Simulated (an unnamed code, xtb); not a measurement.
# Two structures of C3H6BNO3

We compare I, a singlet given by its coordinates, with II, `C=C(OC=O)B(N)O`, a singlet. Both are isolated molecules in the gas phase, relaxed with B3LYP/def2-SVP; the shapes shown needn't be the lowest conformers.

I (Å):

```xyz
14

C    -0.7650    0.1485    0.2534
C     0.5253    0.4428    0.0335
C     0.6492    2.3928   -1.3475
B    -2.0311    0.6894   -1.7782
N    -3.2682    1.1506   -2.2315
O    -1.8792    0.4857   -0.4164
O     1.1022    1.1719   -0.9985
O    -0.2971    2.9614   -0.8844
H    -3.4652    1.3134   -3.2095
H    -4.0146    1.4176   -1.5993
H    -1.1506    0.4139   -2.5546
H    -0.9732   -0.4518    1.1458
H     1.2802    0.0392    0.7100
H     1.3070    2.7855   -2.1507
```

Close contacts (Å): C1–C2 1.34, C1–O6 1.34, C2–O7 1.39, C3–O7 1.35, C3–O8 1.20, B4–N5 1.40, B4–O6 1.39, C1–H12 1.10, C2–H13 1.09, C3–H14 1.11, B4–H11 1.21, N5–H9 1.01, N5–H10 1.01.

II (Å):

```xyz
14

C     0.7518   -0.2425    0.6947
C     0.3698    0.3694   -0.4358
C    -1.8179   -0.7048   -0.7197
B     1.2448    1.4464   -1.1960
N     0.7485    2.0245   -2.3798
O    -0.8508    0.1455   -1.1041
O    -1.8299   -1.4203    0.2418
O     2.4596    1.7517   -0.6358
H     0.1539   -0.9834    1.2205
H     1.7292    0.0363    1.0949
H    -2.6418   -0.6396   -1.4638
H     1.2294    2.7189   -2.9375
H    -0.1579    1.7554   -2.7420
H     2.9697    2.4097   -1.1207
```

**Question.** Estimate E(II) − E(I) at the level CCSD(T)/def2-SVP + ΔMP2/def2-TZVPP.

**Answer.** Calculated at CCSD(T)/def2-SVP + ΔMP2/def2-TZVPP: E(II) − E(I) = −23.1 kcal/mol, so structure II lies lower.

How the difference moves with the method:

```tsv
level	geometry	E(II) − E(I) (kcal/mol)	departure from the last row (kcal/mol)	job, with rough time for the two
GFN2-xTB	GFN2-xTB	+2.4	+25.5	optimisation
HF/STO-3G	GFN2-xTB	−9.9	+13.1	single point, 0.38 s
r2SCAN-D4/def2-SVP	GFN2-xTB	−19.6	+3.4	single point, 3.7 s
B3LYP/def2-SVP	B3LYP/def2-SVP	−19.4	+3.7	optimisation, 71 s
HF/def2-SVP	B3LYP/def2-SVP	−21.7	+1.4	part of the CCSD(T) run
MP2/def2-SVP	B3LYP/def2-SVP	−22.3	+0.8	part of the CCSD(T) run
CCSD(T)/def2-SVP	B3LYP/def2-SVP	−21.1	+2.0	single point
CCSD(T)/def2-SVP + ΔMP2/def2-TZVPP	B3LYP/def2-SVP	−23.1		single point, 86 s
```

GFN2-xTB puts the two in the other order. The largest departure from CCSD(T)/def2-SVP + ΔMP2/def2-TZVPP is that of GFN2-xTB, 25.5 kcal/mol. A small imaginary or near-zero mode remains, so no thermal terms are given. The last row adds to CCSD(T) the change of the MP2 difference between the two basis sets, here −2.0 kcal/mol.

The correlated steps freeze 8 core orbitals. Run with the unnamed code, xtb 6.7.1; the last row on 4 threads of Arm Neoverse V1 on a shared host.

Wall-clock times with 14 atoms in the input: unnamed code (10 runs), 0.18 to 39 s each. They ran on 4 threads of Arm Neoverse V1. The times give a sense of scale. The machines were shared with other jobs. The unnamed code was a development build.
